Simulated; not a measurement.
Input:

Input:
```yaml
crystal:
  periodic: [false, false, false]
  atoms:
    - {symbol: C, position_ang: [-0.00786141, 1.45680010, -0.19057498]}
    - {symbol: N, position_ang: [-1.17896401, 0.69703918, -0.17674497]}
    - {symbol: C, position_ang: [-1.10016510, -0.60733671, -0.00088529]}
    - {symbol: N, position_ang: [0.00722093, -1.33811193, 0.17504849]}
    - {symbol: C, position_ang: [1.10654522, -0.57496392, 0.15555094]}
    - {symbol: N, position_ang: [1.17125501, 0.73151727, -0.01013525]}
    - {symbol: H, position_ang: [-2.03973091, -1.17006768, 0.00410407]}
    - {symbol: H, position_ang: [2.05203518, -1.11004082, 0.29417407]}
basis:
  gaussian:
    orbitals: def2-TZVPD
hamiltonian:
  xc: {name: B97M-V}
total_charge: -1
output: {forces: true}
```

### Question
What final total energy does it print?

### Answer
-279.81804 Eh (B97M-V/def2-TZVPD). The basis has 240 functions.
